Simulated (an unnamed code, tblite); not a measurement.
**Ligand exchange: C4H9F + BH(CH3)I → C3H6FI + BH(CH3)2**

Gas-phase species: C4H9F `CC(C)CF`, singlet; BH(CH3)I, singlet; C3H6FI `CC(I)CF`, singlet; BH(CH3)2, singlet. The partners trade CH3 for I: C–CH3 and B–I bonds give way to C–I and B–CH3.

Shapes, held fixed at every level: PBE0-D4/def2-TZVP. Flexible molecules stand in one conformer, not always the lowest. Programs: unnamed code, tblite 0.8.0. Electronic energies: no zero-point or thermal term.

```tsv
level	kind	ΔE (kJ/mol)	less CCSD(T)/def2-TZVPP
GFN2-xTB	semi-empirical	+138.8	+59.8
HF/def2-TZVPP	Hartree–Fock	+82.7	+3.7
PBE-D4/def2-TZVPP	GGA	+73.2	-5.8
r2SCAN-D4/def2-TZVPP	meta-GGA	+75.6	-3.4
B3LYP-D4/def2-TZVPP	global hybrid	+71.0	-8.0
wB97X-V/def2-TZVPP	range-separated hybrid	+76.7	-2.3
B2PLYP/def2-TZVPP	double hybrid	+75.8	-3.2
CCSD/def2-TZVPP	coupled cluster or CI	+79.6	+0.6
CCSD(T)/def2-TZVPP	coupled cluster or CI	+79.0	0.0
```

The highest level, CCSD(T)/def2-TZVPP, gives ΔE = +79.0 kJ/mol; the levels span +71.0 to +138.8. GFN2-xTB strays far from the other rows. The column of differences is taken from that level and isn't an error. No measured value is set beside it here. For atoms past krypton def2 sets carry core potentials with scalar relativity. Outer-core shells of I are correlated, in sets that cover them unevenly.

The unnamed code was a development build.
